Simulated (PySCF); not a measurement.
# One change to the structure, seen by NMR

Starting compound: `CN[SiH2]c1ccccn1`, C$_{6}$H$_{10}$N$_{2}$Si.

¹H NMR (500 MHz, computed): δ 9.06 (d, 1H), 7.94 (m, 1H), 7.87 (m, 1H), 7.34 (m, 1H), 5.25 (s, 2H), 3.00 (s, 3H), -0.09 (br s, 1H). ¹³C{¹H} NMR (computed): δ 169.6 (C), 155.2 (CH), 139.8 (CH), 135.2 (CH), 128.3 (CH), 32.8 (CH3).

Method: shieldings: GIAO PBE0/pcSseg-1, geometry from GFN2-xTB, in PySCF 2.14.0 with density-fitted response routines (fast rotation and ring inversion assumed for equivalent nuclei, gas phase, non-relativistic Hamiltonian, one conformer).

Chemical shifts δ = σref − σ; ¹H (σref 31.72), ¹³C (σref 186.93) against TMS, all at this level. Where no couplings were computed, multiplicities follow the n + 1 count of equivalent neighbours, and m marks all less simple cases (inequivalent or close neighbours, rings, F or P nearby). Shifts are as computed. Against solution values, carbons near 30 ppm lie about +3 ppm off and those near 130 ppm about +5 ppm; carbons on Cl a further +6 ppm. Of 1309 compounds with measured shifts, 239 miss one by over three times the rms of a fit or turn the order of signals round; such compounds aren't used in these exercises. Carbons bonded to Cl come out too deshielded. OH and NH positions are gas-phase values without hydrogen bonding to other molecules.

(1) What are the spectra after this edit: ring CH replaced by N, giving `CN[SiH2]c1cccnn1`?

(2) What are the spectra after this edit: H on C replaced by Cl, giving `CN[SiH2]c1cc(Cl)ccn1`?

Results:

(1) ¹H NMR (500 MHz, computed): δ 9.53 (d, 1H), 8.03 (d, 1H), 7.43 (m, 1H), 5.50 (s, 2H), 2.66 (s, 3H), 0.21 (br s, 1H). ¹³C{¹H} NMR (computed): δ 169.6 (C), 155.0 (CH), 136.9 (CH), 128.0 (CH), 32.0 (CH3).

(2) ¹H NMR (500 MHz, computed): δ 8.88 (d, 1H), 7.59 (s, 1H), 7.35 (d, 1H), 5.32 (s, 2H), 2.97 (s, 3H), 1.33 (br s, 1H). ¹³C{¹H} NMR (computed): δ 168.9 (C), 155.7 (CH), 155.4 (C), 135.8 (CH), 129.2 (CH), 31.3 (CH3).

Cost: 3 timed runs behind this (PBE0/pcSseg-1 NMR shielding; inputs of 18 to 19 atoms) needed 44 to 94 s of wall time each, on one thread of Arm Neoverse N1 or Arm Neoverse V1. The hosts were shared with other jobs.
